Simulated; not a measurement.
Fm88+, configuration [Ne] 3s2.

Method: scalar-relativistic Kohn-Sham, exchange-only LDA, spin-polarised, spherical densities, point nucleus; computed with a radial shooting solver on a logarithmic mesh with Libxc functionals.

Energy parts (eV):
part                   energy
total              -629991.81
kinetic             832742.32
electron-nucleus  -1495459.59
Hartree              38236.84
exchange             -5511.38

Orbitals (lengths in bohr, moments of r in powers of bohr; <r^-3> diverges for s and p1/2):
orbital,occ.,eigenvalue (eV),<r^-3>
1s,2,-152242.3,-
2s,2,-36515.30,-
2p,6,-31066.77,70390
3s,2,-14838.14,-

The highest occupied level is 3s at -14838.1 eV. For comparison, the ionisation energy in NIST's Atomic Spectra Database is 14800 eV (theoretical). In exact Kohn-Sham theory the highest level is minus the ionisation energy, but local and semilocal functionals leave it too shallow, through self-interaction and a potential that decays too fast; potentials with the right tail come closer. The density falls to 0.001 e/bohr^3 at r = 0.37 bohr.

Beside tabulated values, note that scalar-relativistic runs lack spin-orbit coupling.

The calculation behind this needed 0.11 s of wall time on one thread (processor not recorded).
